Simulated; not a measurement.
`BN=CC` + `COCN` → `BNCOC` + `CC=N`  (ligand exchange at a B–N bond)

Computed with an electronic-structure code on PBE0-D4/def2-TZVP structures; ΔE is electronic, products minus reactants. CCSD(T)/CBS adds triple-zeta CCSD(T) − MP2 to the extrapolated MP2 energy (def2 sets, frozen cores). This one scheme is used for every species. Functionals use def2-TZVPP. B3LYP here is the variant with VWN-RPA as its local correlation; programs differ in this. One conformer a species, not always the lowest.

`BN=CC`:

```xyz
10

B    -1.387   -0.571    1.458
N    -0.555    0.099    0.630
C     0.215    0.699   -0.139
C     1.063    0.039   -1.176
H    -0.967   -0.958    2.512
H    -2.519   -0.757    1.115
H     0.295    1.791   -0.070
H     2.119    0.261   -0.993
H     0.913   -1.040   -1.173
H     0.822    0.438   -2.166
```

`COCN`:

Cartesian coordinates in Å:
```
C 0.413 -1.208 0.681
O -0.790 -0.617 0.279
C -0.682 0.770 0.020
N 0.056 1.155 -1.140
H 0.839 -0.697 1.557
H 0.198 -2.242 0.950
H 1.167 -1.211 -0.118
H -1.713 1.111 -0.087
H -0.234 1.268 0.891
H -0.297 0.704 -1.974
H 1.045 0.966 -1.058
```

`BNCOC`:

Z-matrix (Å, degrees):
```
C
N 1 1.425
O 1 1.404 2 109.3
H 1 1.102 2 110.8 3 -120.3
H 1 1.098 2 108.4 3 120.9
B 2 1.387 1 126.1 3 -110.9
H 2 1.009 1 113.6 3 65.9
C 3 1.402 1 112.0 2 -176.7
H 6 1.196 2 118.9 1 178.8
H 6 1.197 2 118.7 1 -1.9
H 8 1.099 3 111.6 1 59.9
H 8 1.090 3 107.4 1 179.3
H 8 1.099 3 111.6 1 -61.5
```

`CC=N`:

Cartesian coordinates in Å:
```
C -0.669 -0.293 0.372
C 0.704 0.217 0.084
N 1.178 0.587 -1.026
H -1.162 0.341 1.115
H -1.284 -0.325 -0.530
H -0.618 -1.298 0.802
H 1.375 0.275 0.948
H 0.476 0.495 -1.765
```

```
species  B3LYP-D4 energy (Eh)
`BN=CC`            -159.50968
 `COCN`            -210.48716
`BNCOC`            -235.98378
 `CC=N`            -134.01862
```

**Question.** Work out ΔE.

**Answer.** ΔE = (-235.98378) + (-134.01862) − (-159.50968) − (-210.48716) = -0.00556 Eh = -3.5 kcal/mol. CCSD(T)/CBS gives -6.3 kcal/mol.

Largest T1 diagnostic among the species: 0.015.

From PBE to PBE0 (25 % exact exchange), in def2-TZVPP and without D4, ΔE moves by −1.9 kcal/mol. In def2-TZVPP, CCSD(T) changes the Hartree–Fock value by +1.9 kcal/mol (the triples alone add +0.4 kcal/mol) and MP2 changes it by +2.1 kcal/mol.

Wall-clock times of runs on species here (8 to 13 atoms): PBE0-D4/def2-TZVPP single point (4 runs), 1.1 to 3.1 s each on 2 to 4 threads; B3LYP-D4/def2-TZVPP single point (4 runs), 1.3 to 4.9 s each on 2 to 4 threads; PBE0-D4/def2-TZVP relaxation (4 runs), 18 to 35 s each on 2 to 4 threads; CCSD(T)/def2-TZVPP single point (4 runs), 12 s to 4 min each on 2 to 4 threads, plus one NVIDIA H100 GPU for one of the runs; PBE0-D4/def2-TZVP vibrational analysis (2 runs), 29 s to 1.7 min each on 2 threads. They ran on various AMD EPYC and Arm Neoverse processors (where recorded). Some hosts and some GPUs were shared, and the program was a development build.
